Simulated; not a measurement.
Results of a calculation; reference values are marked as such.
Question: These are the eigenvalues of the occupied orbitals of an atom or ion with whole-number occupations (eV). Code: a radial shooting solver on a logarithmic mesh with Libxc functionals. Model: Dirac Kohn-Sham, PBE, spin-unpolarised, spherical densities, finite nucleus; Fermi nuclear charge, rms radius of each element as measured or else 0.836 A^(1/3) + 0.57 fm.

1s1/2: -121875.1
2s1/2: -22953.85
2p1/2: -22177.14
2p3/2: -17916.32
3s1/2: -5837.798
3p1/2: -5478.075
3p3/2: -4490.815
3d3/2: -3915.354
3d5/2: -3717.390
4s1/2: -1509.146
4p1/2: -1344.742
4p3/2: -1084.568
4d3/2: -821.3988
4d5/2: -773.8557
4f5/2: -427.6418
4f7/2: -415.0208
5s1/2: -341.1347
5p1/2: -276.0659
5p3/2: -212.9305
5d3/2: -117.2114
5d5/2: -107.8220
6s1/2: -54.8275
6p1/2: -36.0991
6p3/2: -26.2322
7s1/2: -8.9246
5f5/2: -8.5979
5f7/2: -7.5771

Which element is it, and in what charge state? The configuration may be excited. Open shells, if any, are shared by 2j + 1.

Answer: Z = 94, plutonium, charge +1: Pu+ in [Rn] 5f6 7s1. The list shows which subshells hold electrons but not how many an open one holds; the 1s level, -4478.8 hartree, gives Z - s = 94.6 by -(Z - s)^2/2, which with screening and relativity narrows Z to a few neighbours, and the depths of the outer levels then fix element, charge and occupations together.

Time and hardware: the calculation behind this needed 0.18 s (wall time) on one thread of Arm Neoverse V2. The host was shared with other jobs, which can slow a run.
